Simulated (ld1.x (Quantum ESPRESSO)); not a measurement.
## Building the PAW potential for iron (LDA (PZ), scalar-relativistic).

Input for ld1.x (Quantum ESPRESSO) 7.5:

```
&input
   title='Fe', zed=26., rel=1, dft='PZ', iswitch=3,
   config='[Ar] 3d6.5 4s1.5 4p0',
   nld=3, rlderiv=1.60, eminld=-9.0, emaxld=5.0, deld=0.04
 /
 &inputp
   pseudotype=3, lpaw=.true., tm=.true., lloc=-1, rcloc=1.40,
   nlcc=.true., new_core_ps=.true., rcore=1.15,
   which_augfun='GAUSS', rmatch_augfun=0.95,
   file_pseudopw='Fe.UPF', file_wfcaegen='ae.wfc', file_wfcncgen='nc.wfc', file_beta='beta', file_chi='chi', file_wfcusgen='us.wfc'
 /
6
3S  1  0   2.00   0.00  1.20  1.40  0.0
4S  2  0   1.50   0.00  1.20  1.40  0.0
3P  2  1   6.00   0.00  1.20  1.45  0.0
4P  3  1   0.00   0.00  1.20  1.45  0.0
3D  3  2   6.50   0.00  1.00  1.10  0.0
3D  3  2   0.00   1.85  1.00  1.10  0.0
 &test
   configts(1)='3s2 3p6 3d6.5 4s1.5 4p0'
 /
```

Command:

```bash
ld1.x < Fe.in > Fe.out
```

Resulting log (shortened: banner, matrices, multipoles, cross overlaps and the repeated all-electron block are left out):

```
Program LD1 v.7.5
     --------------------------- All-electron run ----------------------------

     Fe
     scalar relativistic calculation

     atomic number is 26.00
     dft =PZ   lsd =0 sic =0 latt =0  beta=0.20 tr2=1.0E-14
     Exchange-correlation= PZ
                           (   1   1   0   0   0   0   0)
     mesh =1191 r(mesh) = 101.18024 a.u. xmin = -7.00 dx = 0.01250
     1 Ry =  13.60569312 eV, c = 137.03599908

     n l     nl                  e(Ry)          e(Ha)          e(eV)
     1 0     1S 1( 2.00)      -513.0820      -256.5410     -6980.8357
     2 0     2S 1( 2.00)       -59.9107       -29.9554      -815.1271
     2 1     2P 1( 6.00)       -51.1006       -25.5503      -695.2593
     3 0     3S 1( 2.00)        -6.6926        -3.3463       -91.0577
     3 1     3P 1( 6.00)        -4.2295        -2.1148       -57.5457
     3 2     3D 1( 6.50)        -0.4212        -0.2106        -5.7302
     4 0     4S 1( 1.50)        -0.3639        -0.1819        -4.9507
     4 1     4P 1( 0.00)        -0.0870        -0.0435        -1.1835

     final scf error:  3.9E-15 reached in  31 iterations

     Etot =   -2540.425478 Ry,   -1270.212739 Ha,  -34564.249460 eV

     Ekin =    2569.597221 Ry,    1284.798610 Ha,   34961.151236 eV
     Encl =   -6083.669019 Ry,   -3041.834509 Ha,  -82772.533730 eV
     Eh   =    1080.331984 Ry,     540.165992 Ha,   14698.665441 eV
     Exc  =    -106.685664 Ry,     -53.342832 Ha,   -1451.532406 eV

     normalization and overlap integrals

     s(1S/1S) =  1.000000  <r> =   0.0586  <r2> =    0.0046  r(max) =   0.0385
     s(2S/2S) =  1.000000  <r> =   0.2675  <r2> =    0.0845  r(max) =   0.2241
     s(2P/2P) =  1.000000  <r> =   0.2358  <r2> =    0.0683  r(max) =   0.1790
     s(3S/3S) =  1.000000  <r> =   0.8143  <r2> =    0.7668  r(max) =   0.6990
     s(3P/3P) =  1.000000  <r> =   0.8626  <r2> =    0.8805  r(max) =   0.7167
     s(3D/3D) =  1.000000  <r> =   1.2013  <r2> =    2.0056  r(max) =   0.7167
     s(4S/4S) =  1.000000  <r> =   3.0648  <r2> =   10.9713  r(max) =   2.4398
     s(4P/4P) =  1.000000  <r> =   4.6086  <r2> =   25.6475  r(max) =   3.4622

     ------------------------ End of All-electron run ------------------------

     --------------------- Generating PAW atomic setup --------------------

      Generating local potential from pseudized AE potential:
      Matching radius rcloc =   1.4000

      Local pseudo, rcloc= 1.408 Estimated cut-off energy=    12.52 Ry

      Computing core charge for nlcc:

       r > 1.15 : true rho core
      Core charge pseudized with two Bessel functions
      Integrated core pseudo-charge :   0.01
      Wfc-us  3S rcutus= 1.408  Estimated cut-off energy=    27.55 Ry
      Wfc-us  4S rcutus= 1.408  Estimated cut-off energy=    56.58 Ry
      Wfc-us  3P rcutus= 1.443  Estimated cut-off energy=    40.48 Ry
      Wfc-us  4P rcutus= 1.443  Estimated cut-off energy=    75.79 Ry
      Wfc-us  3D rcutus= 1.096  Estimated cut-off energy=    94.55 Ry
      Wfc-us  3D rcutus= 1.096  Estimated cut-off energy=   108.40 Ry

     Required augmentation: GAUSS   radius:    0.950000
     Message from routine us2paw:
     GAUSS augmentation functions are ususally harder than BESSEL; use BESSEL instead unless you have discontinuity in local potential

     Estimated PAW energy = -324.064446 Ryd

     ------------------- End of pseudopotential generation -------------------

     Computing logarithmic derivative in   1.60508
     Computing logarithmic derivative in   1.60508
     Computing the partial wave expansion
     R is outside the sphere for l=    0 j= 0.00
     R is outside the sphere for l=    0 j= 0.00
     R is outside the sphere for l=    1 j= 0.00
     R is outside the sphere for l=    1 j= 0.00
     R is outside the sphere for l=    2 j= 0.00
     R is outside the sphere for l=    2 j= 0.00

     ---------------------- Testing the pseudopotential ----------------------

     Fe
     scalar relativistic calculation

     atomic number is 26.00   valence charge is 16.00
     dft = SLA  PZ   NOGX NOGC   lsd =0 sic =0 latt =0  beta=0.20 tr2=1.0E-14
     mesh =1191 r(mesh) = 101.18024 xmin = -7.00 dx = 0.01250

     n l     nl             e AE (Ry)        e PS (Ry)    De AE-PS (Ry)
     1 0     3S   1( 2.00)       -6.69262       -6.69260       -0.00002
     2 1     3P   1( 6.00)       -4.22953       -4.22951       -0.00002
     3 2     3D   1( 6.50)       -0.42116       -0.42115       -0.00001
     2 0     4S   1( 1.50)       -0.36387       -0.36386       -0.00000
     3 1     4P   1( 0.00)       -0.08699       -0.08699       -0.00000

     eps = 1.1E-15  iter =  6

     Etot =   -2540.425478 Ry,   -1270.212739 Ha,  -34564.249460 eV
     Etotps =  -324.064444 Ry,    -162.032222 Ha,   -4409.121376 eV

     Ekin =     281.154860 Ry,     140.577430 Ha,    3825.306751 eV
     Encl =    -711.867939 Ry,    -355.933969 Ha,   -9685.456716 eV
     Ehrt =     213.334371 Ry,     106.667186 Ha,    2902.561988 eV
     Ecxc =    -106.685737 Ry,     -53.342869 Ha,   -1451.533399 eV
     (Ecc =      -0.004174 Ry,      -0.002087 Ha,      -0.056786 eV)

     ---------------------- End of pseudopotential test ----------------------
```

The ghost test of this file was not conclusive. Its overlap operator is not positive definite in a basis up to 400 Ry (lowest eigenvalue s -0.05), so the file is unfit for use: the generalised eigenproblem breaks down once the basis is large enough, and its test numbers describe a broken file.

Generation and configuration tests took about 1.8 s on one core of a shared server CPU.

Transferability test of the new file with ld1.x, input:

```
&input
   title='Fe', zed=26., rel=1, dft='PZ', iswitch=2,
   config='[Ar] 3d6.5 4s1.5 4p0'
 /
 &test
   file_pseudo='Fe.UPF', nconf=10,
   configts(1)='3s2 3p6 3d6.5 4s1.5 4p0',
   configts(2)='3s2 3p6 3d6 4s2 4p0',
   configts(3)='3s2 3p6 3d6 4s1 4p0',
   configts(4)='3s2 3p6 3d6 4s0 4p0',
   configts(5)='3s2 3p6 3d6 4s1.5 4p0',
   configts(6)='3s2 3p6 3d6 4s1 4p1',
   configts(7)='3s2 3p5 3d6 4s2 4p0',
   configts(8)='3s2 3p6 3d7 4s1 4p0',
   configts(9)='3s2 3p6 3d6.5 4s1.5 4p0', lsdts(9)=1,
   configts(10)='3s2 3p6 3d6 4s2 4p0', lsdts(10)=1
 /
```

```bash
ld1.x < Fe.test.in > Fe.test.out
```

Pseudopotential blocks of its output, shortened (energy terms left out):

```
     ---------------------- Testing the pseudopotential ----------------------

     n l     nl             e AE (Ry)        e PS (Ry)    De AE-PS (Ry)
     1 0     3S   1( 2.00)       -6.69262       -6.69260       -0.00002
     2 1     3P   1( 6.00)       -4.22953       -4.22951       -0.00002
     3 2     3D   1( 6.50)       -0.42116       -0.42115       -0.00001
     2 0     4S   1( 1.50)       -0.36387       -0.36386       -0.00000
     3 1     4P   1( 0.00)       -0.08699       -0.08699       -0.00000

     eps = 1.1E-15  iter =  6

     Etot =   -2540.425478 Ry,   -1270.212739 Ha,  -34564.249460 eV
     Etotps =  -324.064444 Ry,    -162.032222 Ha,   -4409.121376 eV

     ---------------------- End of pseudopotential test ----------------------

          ---------------------- Testing the pseudopotential ----------------------

     n l     nl             e AE (Ry)        e PS (Ry)    De AE-PS (Ry)
     1 0     3S   1( 2.00)       -6.87296       -6.87293       -0.00003
     2 1     3P   1( 6.00)       -4.40452       -4.40447       -0.00005
     3 2     3D   1( 6.00)       -0.56965       -0.56967        0.00003
     2 0     4S   1( 2.00)       -0.40342       -0.40342       -0.00000
     3 1     4P   1( 0.00)       -0.10550       -0.10551        0.00001

     eps = 3.2E-15  iter = 14

     Etot =   -2540.370445 Ry,   -1270.185223 Ha,  -34563.500698 eV
     Etotps =  -324.009440 Ry,    -162.004720 Ha,   -4408.373009 eV
     dEtot_ae =       0.055033 Ry
     dEtot_ps =       0.055004 Ry,   Delta E=       0.000029 Ry

     ---------------------- End of pseudopotential test ----------------------

          ---------------------- Testing the pseudopotential ----------------------

     n l     nl             e AE (Ry)        e PS (Ry)    De AE-PS (Ry)
     1 0     3S   1( 2.00)       -7.50543       -7.50544        0.00001
     2 1     3P   1( 6.00)       -5.03768       -5.03768        0.00000
     3 2     3D   1( 6.00)       -1.19594       -1.19597        0.00003
     2 0     4S   1( 1.00)       -0.92859       -0.92858       -0.00001
     3 1     4P   1( 0.00)       -0.55469       -0.55472        0.00003

     eps = 1.1E-16  iter = 11

     Etot =   -2539.710356 Ry,   -1269.855178 Ha,  -34554.519721 eV
     Etotps =  -323.349294 Ry,    -161.674647 Ha,   -4399.391264 eV
     dEtot_ae =       0.715123 Ry
     dEtot_ps =       0.715150 Ry,   Delta E=      -0.000027 Ry

     ---------------------- End of pseudopotential test ----------------------

          ---------------------- Testing the pseudopotential ----------------------

     n l     nl             e AE (Ry)        e PS (Ry)    De AE-PS (Ry)
     1 0     3S   1( 2.00)       -8.23548       -8.23549        0.00001
     2 1     3P   1( 6.00)       -5.76799       -5.76802        0.00003
     3 2     3D   1( 6.00)       -1.91334       -1.91333       -0.00001
     2 0     4S   1( 0.00)       -1.49677       -1.49675       -0.00002
     3 1     4P   1( 0.00)       -1.05270       -1.05280        0.00011

     eps = 9.8E-15  iter =  8

     Etot =   -2538.498203 Ry,   -1269.249101 Ha,  -34538.027538 eV
     Etotps =  -322.137048 Ry,    -161.068524 Ha,   -4382.897822 eV
     dEtot_ae =       1.927276 Ry
     dEtot_ps =       1.927396 Ry,   Delta E=      -0.000120 Ry

     ---------------------- End of pseudopotential test ----------------------

          ---------------------- Testing the pseudopotential ----------------------

     n l     nl             e AE (Ry)        e PS (Ry)    De AE-PS (Ry)
     1 0     3S   1( 2.00)       -7.17502       -7.17500       -0.00001
     2 1     3P   1( 6.00)       -4.70696       -4.70693       -0.00003
     3 2     3D   1( 6.00)       -0.86933       -0.86936        0.00003
     2 0     4S   1( 1.50)       -0.65723       -0.65723       -0.00001
     3 1     4P   1( 0.00)       -0.31903       -0.31904        0.00001

     eps = 5.8E-15  iter = 12

     Etot =   -2540.106154 Ry,   -1270.053077 Ha,  -34559.904831 eV
     Etotps =  -323.745126 Ry,    -161.872563 Ha,   -4404.776837 eV
     dEtot_ae =       0.319324 Ry
     dEtot_ps =       0.319318 Ry,   Delta E=       0.000007 Ry

     ---------------------- End of pseudopotential test ----------------------

          ---------------------- Testing the pseudopotential ----------------------

     n l     nl             e AE (Ry)        e PS (Ry)    De AE-PS (Ry)
     1 0     3S   1( 2.00)       -6.99981       -6.99964       -0.00017
     2 1     3P   1( 6.00)       -4.53155       -4.53134       -0.00021
     3 2     3D   1( 6.00)       -0.69231       -0.69224       -0.00008
     2 0     4S   1( 1.00)       -0.48253       -0.48250       -0.00003
     3 1     4P   1( 1.00)       -0.16568       -0.16569        0.00001

     eps = 2.6E-15  iter = 16

     Etot =   -2540.063399 Ry,   -1270.031700 Ha,  -34559.323122 eV
     Etotps =  -323.702395 Ry,    -161.851198 Ha,   -4404.195452 eV
     dEtot_ae =       0.362079 Ry
     dEtot_ps =       0.362049 Ry,   Delta E=       0.000030 Ry

     ---------------------- End of pseudopotential test ----------------------

          ---------------------- Testing the pseudopotential ----------------------

     n l     nl             e AE (Ry)        e PS (Ry)    De AE-PS (Ry)
     1 0     3S   1( 2.00)       -8.06059       -8.06167        0.00107
     2 1     3P   1( 5.00)       -5.57656       -5.57769        0.00114
     3 2     3D   1( 6.00)       -1.66297       -1.66331        0.00034
     2 0     4S   1( 2.00)       -1.05997       -1.05999        0.00002
     3 1     4P   1( 0.00)       -0.64284       -0.64362        0.00078

     eps = 3.6E-15  iter = 12

     Etot =   -2535.403070 Ry,   -1267.701535 Ha,  -34495.916118 eV
     Etotps =  -319.040081 Ry,    -159.520040 Ha,   -4340.761433 eV
     dEtot_ae =       5.022408 Ry
     dEtot_ps =       5.024363 Ry,   Delta E=      -0.001955 Ry

     ---------------------- End of pseudopotential test ----------------------

          ---------------------- Testing the pseudopotential ----------------------

     n l     nl             e AE (Ry)        e PS (Ry)    De AE-PS (Ry)
     1 0     3S   1( 2.00)       -6.54119       -6.54123        0.00005
     2 1     3P   1( 6.00)       -4.08239       -4.08245        0.00007
     3 2     3D   1( 7.00)       -0.29864       -0.29864        0.00000
     2 0     4S   1( 1.00)       -0.32898       -0.32898        0.00001
     3 1     4P   1( 0.00)       -0.07088       -0.07090        0.00001

     eps = 4.0E-17  iter = 12

     Etot =   -2540.431354 Ry,   -1270.215677 Ha,  -34564.329409 eV
     Etotps =  -324.070286 Ry,    -162.035143 Ha,   -4409.200857 eV
     dEtot_ae =      -0.005876 Ry
     dEtot_ps =      -0.005842 Ry,   Delta E=      -0.000034 Ry

     ---------------------- End of pseudopotential test ----------------------

          ---------------------- Testing the pseudopotential ----------------------

     n l     nl             e AE (Ry)        e PS (Ry)    De AE-PS (Ry)
     1 0     3S   1( 1.00)       -6.78325       -6.78324       -0.00001
     2 1     3P   1( 3.00)       -4.31821       -4.31822        0.00001
     3 2     3D   1( 5.00)       -0.50087       -0.50076       -0.00011
     2 0     4S   1( 1.00)       -0.39218       -0.39219        0.00001
     3 1     4P   1( 0.00)       -0.10086       -0.10087        0.00000
     1 0     3S   2( 1.00)       -6.53433       -6.53445        0.00012
     2 1     3P   2( 3.00)       -4.07530       -4.07543        0.00013
     3 2     3D   2( 1.50)       -0.28818       -0.28835        0.00017
     2 0     4S   2( 0.50)       -0.32161       -0.32160       -0.00001
     3 1     4P   2( 0.00)       -0.06832       -0.06832       -0.00000

     eps = 6.4E-15  iter = 17

     Etot =   -2540.620509 Ry,   -1270.310255 Ha,  -34566.902990 eV
     Etotps =  -324.259239 Ry,    -162.129620 Ha,   -4411.771702 eV
     dEtot_ae =      -0.195031 Ry
     dEtot_ps =      -0.194795 Ry,   Delta E=      -0.000236 Ry

     ---------------------- End of pseudopotential test ----------------------

          ---------------------- Testing the pseudopotential ----------------------

     n l     nl             e AE (Ry)        e PS (Ry)    De AE-PS (Ry)
     1 0     3S   1( 1.00)       -6.97799       -6.97797       -0.00002
     2 1     3P   1( 3.00)       -4.50726       -4.50724       -0.00002
     3 2     3D   1( 5.00)       -0.66212       -0.66202       -0.00010
     2 0     4S   1( 1.00)       -0.42649       -0.42650        0.00000
     3 1     4P   1( 0.00)       -0.11516       -0.11518        0.00002
     1 0     3S   2( 1.00)       -6.68435       -6.68448        0.00013
     2 1     3P   2( 3.00)       -4.22152       -4.22164        0.00012
     3 2     3D   2( 1.00)       -0.41365       -0.41388        0.00023
     2 0     4S   2( 1.00)       -0.37314       -0.37314       -0.00000
     3 1     4P   2( 0.00)       -0.09551       -0.09550       -0.00001

     eps = 1.5E-15  iter = 13

     Etot =   -2540.619508 Ry,   -1270.309754 Ha,  -34566.889373 eV
     Etotps =  -324.258165 Ry,    -162.129082 Ha,   -4411.757084 eV
     dEtot_ae =      -0.194030 Ry
     dEtot_ps =      -0.193721 Ry,   Delta E=      -0.000309 Ry

     ---------------------- End of pseudopotential test ----------------------
```
